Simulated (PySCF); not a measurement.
Compound: Ag(CO)(SiH3), CH₃AgOSi (singlet state).
Bonds: Ag1–C2, Ag1–Si4, C2–O3. Hydrogens: H5, H6, H7 on Si4.

Computed, not measured: PySCF, PBE0-D3(BJ)/def2-SVP geometry optimisation, gas phase, def2 core potentials past Kr.

Question: What internal coordinates does the optimisation give?

Answer: 
| bond | length (Å) |
| --- | --- |
| Ag1–C2 | 2.127 |
| Ag1–Si4 | 2.425 |
| C2–O3 | 1.125 |
| Si4–H5, Si4–H6, Si4–H7 | 1.504 |

Bonds in one row agree within 0.01 Å and their mean is given. A selection of angles:
| angle | degrees |
| --- | --- |
| C2–Ag1–Si4 | 179.9 |
| Ag1–C2–O3 | 179.6 |
| Ag1–Si4–H5 | 113.4 |
| H5–Si4–H6 | 105.3 |

Si4 (silicon bonded to Ag and 3 H) is distorted tetrahedral (angles from 105.3° to 113.4°). The 4 heavy atoms lie on one line within 0.05 Å.

Point group: C3v (tolerance 0.08 Å). No PBE0-D3(BJ)/def2-SVP frequencies stand behind this structure, so it isn't proved a minimum.

Time and hardware: the PBE0-D3(BJ)/def2-SVP geometry optimisation behind this (7 atoms in its input) needed 40 s of wall time on one thread of Arm Neoverse V1, with a peak memory of 0.36 GiB. The host was shared, so the time is rough.
